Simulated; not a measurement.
All-electron atom: the krypton ion Kr2+ in [Ar] 3d10 4s1.5 4p4.5 (fractional occupations, a model configuration). Method: Dirac Kohn-Sham, PBE, spin-unpolarised, spherical densities, point nucleus; open shells fill j = l - 1/2 first; computed with a radial shooting solver on a logarithmic mesh with Libxc functionals.

Spin-orbit splittings of the eigenvalues, e(l+1/2) - e(l-1/2), with zeta = 2 splitting/(2l+1) and mean radii in bohr:

| shell | occ. | splitting (eV) | zeta (eV) | <r> j=l-1/2 | <r> j=l+1/2 |
|---|---|---|---|---|---|
| 2p | 6 | 53.84 | 35.89 | 0.1573 | 0.1613 |
| 3p | 6 | 7.924 | 5.283 | 0.5331 | 0.5436 |
| 3d | 10 | 1.306 | 0.5225 | 0.5521 | 0.5560 |
| 4p | 4.5 | 0.8098 | 0.5399 | 1.712 | 1.742 |

Cost: the calculation behind this needed 0.08 s of wall time on one thread (processor not recorded).
